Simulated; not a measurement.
The numbers below are computed, except where a source is named.
Species: the francium ion Fr4+. Configuration: [Xe] 4f14 5d10 6s1.5 6p3 5f0.5 (fractional occupations, a model configuration). Code: a radial shooting solver on a logarithmic mesh with Libxc functionals. Model: scalar-relativistic Kohn-Sham, PBE, spin-polarised, spherical densities, point nucleus; open shells are filled with parallel spins first (spin-orbit coupling, left out, can overturn this in heavy ions).

X-ray form factor f0, the Fourier transform of the density (f0(0) = 83):

sin(theta)/lambda (1/angstrom)  f0 (electrons)
0.05                                    82.199
0.1                                     79.963
0.15                                    76.713
0.2                                     72.938
0.25                                    69.035
0.3                                     65.243
0.4                                     58.338
0.5                                     52.361
0.6                                     47.208
0.8                                     39.024
1                                       32.861
1.25                                    26.782
1.5                                     22.060
2                                       16.285

The calculation behind this took 0.38 s on one thread (processor not recorded).
